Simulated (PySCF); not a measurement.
# SiGe2H8NCl

SiGe2H8NCl is a small molecule, neutral, singlet. The structure, one conformer, was relaxed in the gas phase by PBE0-D3(BJ)/def2-SVP. No frequency run checks that it is a minimum.

SMILES: Cl[SiH2][N]([GeH3])[GeH3]

```xyz
13

Ge   -1.396    1.671    0.196
N    -0.475    0.158   -0.370
Ge    0.801   -0.572    0.764
Si   -0.641   -0.371   -2.000
Cl    0.197    0.995   -3.330
H    -2.452    1.976   -0.879
H    -0.420    2.851    0.359
H    -2.059    1.357    1.550
H     1.900   -1.220   -0.093
H     0.147   -1.626    1.679
H     1.371    0.574    1.621
H     0.077   -1.664   -2.175
H    -2.072   -0.482   -2.396
```
Atoms count from 1 in this order.

Shieldings: GIAO PBE0/pcSseg-1. Shifts are against computed references at the same level: H TMS (σ 31.27 ppm), Si TMS (σ 352.0 ppm). Core levels by delta-SCF with SCAN, pcX-2 on the ionised atom and pcseg-1 elsewhere, spin-free X2C (2p3/2 is the spin-free 2p value less a third of a first-order spin-orbit splitting); from the vacuum level, for chosen atoms.

Question: Give the NMR and core-level values of the distinct atoms.

Answer: 
| atoms | bonded to | σ (ppm) | δ (ppm) | core level (eV) |
| --- | --- | --- | --- | --- |
| Ge1 | 1 N + 3 H | 1454.3 | - | - |
| N2 | 2 Ge + 1 Si | 255.8 | - | 1s 403.80 |
| Ge3 | 1 N + 3 H | 1447.6 | - | - |
| Si4 | 1 Cl + 1 N + 2 H | 358.8 | -6.8 | 2p3/2 107.66 |
| Cl5 | 1 Si | 890.7 | - | 2p3/2 205.53 |
| H6 H7 H8 | 1 Ge | 26.45 | 4.82 | - |
| H9 H10 H11 | 1 Ge | 26.43 | 4.84 | - |
| H12 | 1 Si | 25.98 | 5.29 | - |
| H13 | 1 Si | 25.89 | 5.38 | - |

Values are those of this one static structure, with the three H of a rotating XH3 group averaged; atoms that internal rotation interchanges would show their mean in an NMR spectrum.

Question: By CAM-B3LYP/def2-SVPD (TDDFT singlets, Tamm-Dancoff triplets, ionisation by delta-SCF), where does absorption start, and what does vertical ionisation take?

Answer: The lowest singlet lies at 6.19 eV (f 0.006), the strongest of the first 6 at 6.92 eV (f 0.051), the lowest triplet at 5.75 eV; vertical ionisation takes 9.39 eV.

Shieldings and excitations lack spin-orbit coupling, which matters at and next to atoms heavier than Zn.

Run times: 3 timed runs behind this (inputs of 13 atoms) took 21 s to 2.1 min of wall time each, on one thread of Intel Xeon 6975P-C. Among them: PBE0/pcSseg-1 NMR shielding, 33 s; TDDFT CAM-B3LYP/def2-SVPD, 2.1 min. The times give a sense of scale, and aren't a controlled comparison. The hosts were shared, so the times are rough.
